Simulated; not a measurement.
A set of 12 reactions (group exchange), with CCSD(T)/CBS values in kJ/mol:

| reaction | ΔE |
| --- | --- |
| `[AlH2][Se][SiH3]` + `BF` → `F[BH][AlH2]` + `[SiH3][SeH]` | 180.3 |
| `FCS[SiH2]Cl` + `NC[SiH](Cl)Cl` → `Cl[SiH2][SiH](Cl)Cl` + `NCSCF` | 103.8 |
| `C[SiH2]OC(C)=O` + `CC=N` → `CC(=N)C(C)=O` + `C[SiH2]O` | 21.2 |
| `C=C(C)[SeH]` + `CO[SiH2]F` → `CO[SiH](F)[SeH]` + `C=CC` | -99.7 |
| `OBCS[SiH3]` + `NC(F)[SiH3]` → `NC(F)([SiH3])BO` + `CS[SiH3]` | 12.6 |
| `O[SiH2][SnH2][OH]` + `[SiH3][SeH]` → `O[SiH2][SiH2][SeH]` + `[OH][SnH3]` | 16.3 |
| `FC(Cl)CBr` + `CCCCCC` → `CCCCCCCBr` + `FCCl` | 0.7 |
| `Cl[CH2][SnH3]` + `C[O][AlH2]` → `[AlH2][O]CCCl` + `[SnH4]` | -2.2 |
| `O[SiH2]O[SiH](Cl)Cl` + `[SiH3]O[SiH3]` → `O[SiH2][SiH2]O[SiH3]` + `O[SiH](Cl)Cl` | 146.4 |
| `C[S][SnH2][Cl]` + `CC(Cl)I` → `C[S][SnH2][CH3]` + `ClC(Cl)I` | 166.2 |
| `[CH3][Ga]([CH3])[TeH]` + `C#CCC#N` → `C#CC[TeH]` + `[CH3][Ga]([CH3])[C]#N` | 71.6 |
| `[SiH3][Si]1(Cl)CN1` + `CC1C=C1` → `C[Si]1(Cl)CN1` + `[SiH3]C1C=C1` | -25.8 |

Program: an electronic-structure code. Geometries: PBE0-D4/def2-TZVP. ΔE: electronic, gas phase. CBS: MP2 limit from def2 TZ/QZ plus the TZ coupled-cluster correction, frozen cores. This one scheme is used for every species. DFT in def2-TZVPP. B3LYP here is the variant with VWN-RPA as its local correlation; programs differ in this. Elements past krypton have def2 core potentials. For Br, Ga, I, Se, Sn, Te outer-core shells are correlated without core-valence functions, which leaves a few kJ/mol of doubt a bond. Scalar relativity is left out up to krypton. Each species was taken in one conformer, which may not be the lowest.

(1) Give the mean, mean absolute and largest difference (level minus CCSD(T)/CBS, kJ/mol) for: PBE-D4, r2SCAN-D4, PBE0-D4, B3LYP-D4, B2PLYP, PBE, PBE0, B3LYP, HF/def2-TZVPP, SCS-MP2/def2-TZVPP, CCSD(T)/def2-TZVPP, HF/def2-QZVPP, MP2/def2-QZVPP, MP2/CBS(def2). (An estimate is asked.)

The largest T1 diagnostic in the set is 0.014, for `C[SiH2]OC(C)=O` (customary mark 0.02).

CCSD(T)/CBS is a level of theory with its own doubt, and the functionals carry their triple-zeta basis error, so these figures describe this set and don't rank the functionals.

## Answers

(1) The program gave:
```
             level  mean  mean absolute  largest
            PBE-D4  -3.8            9.3    -32.0
         r2SCAN-D4  -0.1            4.6      8.7
           PBE0-D4  -1.8            6.7    -20.5
          B3LYP-D4  -0.4            3.5      7.5
            B2PLYP   0.9            2.2      6.9
               PBE  -3.7            9.4    -31.9
              PBE0  -1.7            6.8    -20.4
             B3LYP  -0.3            4.4    -12.8
     HF/def2-TZVPP   5.2            9.9     27.8
SCS-MP2/def2-TZVPP   1.9            3.8     12.3
CCSD(T)/def2-TZVPP  -0.6            2.5      6.4
     HF/def2-QZVPP   5.3           10.1     30.5
    MP2/def2-QZVPP   2.8            4.2     13.0
     MP2/CBS(def2)   3.0            4.6     14.6
```

Wall times of runs on species here (4 to 23 atoms): PBE-D4/def2-TZVPP single point (47 runs), 0.4 to 10 s each on 2 to 4 threads, plus one NVIDIA H100 GPU for 5 of the runs; r2SCAN-D4/def2-TZVPP single point (47 runs), 0.7 to 13 s each on 2 to 4 threads, plus one NVIDIA H100 GPU for 5 of the runs; CCSD(T)/def2-QZVPP single point (6 runs), 3.9 s to 1.9 min each on 2 to 4 threads, plus one NVIDIA H100 GPU for 3 of the runs; PBE0-D4/def2-TZVP vibrational analysis (34 runs), 2.1 s to 5.9 min each on 2 to 4 threads, plus one NVIDIA H100 GPU for one of the runs. They ran on various AMD EPYC, Arm Neoverse and Intel Xeon processors (where recorded). Some hosts and some GPUs were shared, so the times are rough. The program was a development build.
